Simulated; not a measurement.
Spin states of [TeCl]+ (Cl[Te+]). Each multiplicity (1, 3) was relaxed separately from this start (or a copy with other small noise):

```xyz
2

Te    -0.6513    -0.6835    -0.6100
Cl     0.6513     0.6835     0.6100
```

Charge 1. Energies are electronic, without zero-point terms. Only these multiplicities were tried. The multiplicity alone is fixed; the spatial state is the one that the search reached.

Results with B3LYP (VWN5)/def2-TZVP with def2 ECPs (unrestricted):

| state | ΔE (kcal/mol) | <S²> | point group | bonding | Hessian |
|---|---|---|---|---|---|
| broken-symmetry M_S = 0 state | 5.8 | 1.01 | C∞v | same bonds | minimum |
| triplet | 0.0 | 2.00 | C∞v | same bonds | minimum |

- broken-symmetry M_S = 0 state: Bond lengths (Å): Te1–Cl2 2.245.
- triplet: Bond lengths (Å): Te1–Cl2 2.246.

Spin–orbit coupling is left out, which matters for heavy atoms.
broken-symmetry M_S = 0 state: With <S²> = 1.01, this M_S = 0 solution mixes singlet and triplet and is not a pure singlet.
